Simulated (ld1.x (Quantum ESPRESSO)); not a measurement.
## LDA (PZ) ultrasoft dataset for Fr, scalar-relativistic all-electron reference.

francium (Fr), ultrasoft, made with ld1.x (Quantum ESPRESSO) 7.5 (LDA (PZ), scalar-relativistic). Core [Xe] 4f14 5d10, reference 6s2 6p6 6d0 7s1 7p0. Waves: 6s (bound): rcut 2.65, rcutus 3.10 bohr; 7s (bound): rcut 2.65, rcutus 3.10 bohr; 6p (bound): rcut 3.20, rcutus 3.70 bohr; 7p (bound, empty): rcut 3.20, rcutus 3.70 bohr; 6d (bound, empty): rcut 4.35, rcutus 4.70 bohr; 6d channel at 0.5 Ry: rcut 4.35, rcutus 4.70 bohr. Local part: all-electron potential smoothed inside 3.55 bohr (lloc = -1). Core correction: a·sin(br)/r model core inside 3.20 bohr. Augmentation charge: PSQ, radius 2.90 bohr.

All-electron outer shells of the reference configuration (LDA (PZ), scalar-relativistic, ld1.x):

```
shell  level (eV)  outermost node (bohr)  outermost maximum (bohr)
   5p     -143.56                   0.44                      0.79
   5d      -57.70                   0.47                      0.91
   6s      -28.70                   0.88                      1.58
   6p      -12.34                   1.01                      1.93
   7s       -2.34                   2.12                      4.52
   7p       -0.65                   2.80                      6.83
   6d       -0.31                   1.29                      4.36
```

Question: Does this generation succeed?

Answer: No. ld1.x (Quantum ESPRESSO) 7.5 stopped with "compute_chi: n is too large": near the origin the numerical χ = (ε − T − V_loc)φ did not join its small-r series within 0.05 bohr.

The calculation behind this lasted 0.15 s of wall time on one thread (processor not recorded).
